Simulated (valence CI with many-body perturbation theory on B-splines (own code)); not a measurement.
Results of a calculation; reference values are marked as such.
From CI to CI+MBPT in Rn14+

Level of theory: configuration interaction combined with many-body perturbation theory (CI+MBPT): four valence electrons over a frozen Dirac-Fock core [Xe] 4f14, radial functions for each j: 9 s, 9 p, 10 d, 8 f, 5 g, 3 h, 1 i, with the one-electron correlation potential Σ1 (screened to all orders), the two-electron term Σ2, the three-electron term Σ3, Breit, model QED; selected single and double excitations, second order for the rest (own B-spline code, finite nucleus).

No measured spectrum was set against this ion. As an estimate, terms of the open shell hold to 2 to 4 % of their energy, and close levels can change places. The list stops below the first excitations out of the core. Only levels of the ground parity were solved; by the run's estimate the other parity begins above the list, which can be wrong where configurations are misplaced.

Each rung adds one term. CI alone is the Dirac-Coulomb CI over the frozen core; QED comes last and gives the full result, which names the levels. Energies are above (5d3/2^4) J=0 on the same rung, in cm⁻¹.

Levels are named by their leading jj configuration (3d3/2^4 stands for four electrons in 3d with j = 3/2), which in mixed levels can hold well under half, so a name can repeat and another be missing. Letters in brackets count levels of one name in rising energy.

| Level | CI alone | Σ1 | Σ2 | Σ3 | Breit | QED | Full |
| --- | --- | --- | --- | --- | --- | --- | --- |
| (5d3/2^3 5d5/2) J=1 | 32042 | +1017 | +132 | +245 | -761 | +119 | 32795 |
| (5d3/2^3 5d5/2) J=2 | 48430 | +1284 | -220 | +148 | -955 | +145 | 48832 |
| (5d3/2^3 5d5/2) J=4 | 52330 | +1097 | -1037 | -76 | -847 | +120 | 51587 |
| (5d3/2^3 5d5/2) J=3 | 55344 | +1273 | -645 | -12 | -938 | +140 | 55162 |
| (5d3/2^2 5d5/2^2) J=0 [a] | 78437 | +1998 | +1116 | -51 | -1445 | +231 | 80285 |
| (5d3/2^2 5d5/2^2) J=4 [a] | 83594 | +2084 | -534 | +152 | -1579 | +238 | 83956 |
| (5d3/2^2 5d5/2^2) J=2 [a] | 84504 | +1839 | -25 | +30 | -1338 | +210 | 85219 |
| (5d3/2^2 5d5/2^2) J=3 [a] | 86801 | +1993 | -743 | -62 | -1472 | +227 | 86743 |
| (5d3/2^2 5d5/2^2) J=5 | 94613 | +2092 | -1702 | -29 | -1592 | +234 | 93616 |
| (5d3/2^2 5d5/2^2) J=1 | 95806 | +2137 | +414 | -23 | -1538 | +241 | 97038 |
| (5d3/2^2 5d5/2^2) J=6 | 100229 | +2135 | -2246 | +17 | -1661 | +236 | 98709 |
| (5d3/2^2 5d5/2^2) J=4 [b] | 105547 | +2147 | -1234 | -449 | -1609 | +239 | 104640 |
| (5d3/2^2 5d5/2^2) J=3 [b] | 105833 | +2050 | -1226 | -316 | -1510 | +229 | 105061 |
| (5d3/2^2 5d5/2^2) J=2 [b] | 105882 | +2134 | -561 | -222 | -1563 | +240 | 105908 |
| (5d3/2^2 5d5/2^2) J=2 [c] | 121542 | +2216 | +1171 | -326 | -1565 | +246 | 123284 |
| (5d3/2^2 5d5/2^2) J=4 [c] | 123875 | +2680 | -538 | -110 | -1931 | +297 | 124273 |
| (5d3/2 5d5/2^3) J=3 [a] | 133192 | +3025 | +575 | -215 | -2217 | +347 | 134708 |
| (5d3/2 5d5/2^3) J=4 [a] | 138671 | +2574 | -894 | -513 | -1935 | +297 | 138201 |
| (5d3/2 5d5/2^3) J=1 [a] | 140057 | +3017 | +945 | -466 | -2190 | +347 | 141711 |
| (5d3/2 5d5/2^3) J=5 | 141998 | +3146 | -676 | -195 | -2368 | +358 | 142262 |
| (5d3/2^2 5d5/2^2) J=2 [d] | 142624 | +2406 | -694 | -551 | -1702 | +268 | 142351 |
| (5d3/2 5d5/2^3) J=6 | 144995 | +3149 | -1528 | -82 | -2395 | +355 | 144495 |
| (5d3/2 5d5/2^3) J=0 | 149643 | +2821 | +1925 | -719 | -2018 | +321 | 151973 |
| (5d3/2 5d5/2^3) J=2 [a] | 153286 | +2997 | +772 | -450 | -2174 | +340 | 154771 |
| (5d3/2 5d5/2^3) J=3 [b] | 156651 | +3106 | -197 | -592 | -2277 | +352 | 157043 |
| (5d3/2 5d5/2^3) J=3 [c] | 175207 | +3187 | -157 | -718 | -2289 | +359 | 175590 |
| (5d3/2 5d5/2^3) J=1 [b] | 174849 | +3148 | +274 | -720 | -2221 | +356 | 175684 |
| (5d3/2^2 5d5/2^2) J=0 [b] | 177079 | +2874 | -738 | -1592 | -1973 | +317 | 175967 |
| (5d3/2 5d5/2^3) J=4 [b] | 178269 | +3220 | +72 | -718 | -2309 | +357 | 178890 |
| (5d3/2 5d5/2^3) J=2 [b] | 181721 | +3338 | -86 | -806 | -2358 | +372 | 182182 |
| (5d5/2^4) J=4 | 191122 | +4029 | +1703 | -586 | -2990 | +466 | 193745 |

The middle columns are the shifts that each term adds.

**Question.** How does the ionisation energy move along the ladder, and which term matters most?

**Answer.** CI alone 291.16, + Σ1 293.15, + Σ2 294.53, + Σ3 294.54, + Breit 294.39, + QED 294.43 eV. The largest step is Σ1, 1.99 eV. NIST lists 293 ± 3 eV (theoretical).

The calculation behind this needed 2.9 min (wall time) on one thread of Arm Neoverse V2. The host was shared with other jobs, which can slow a run.
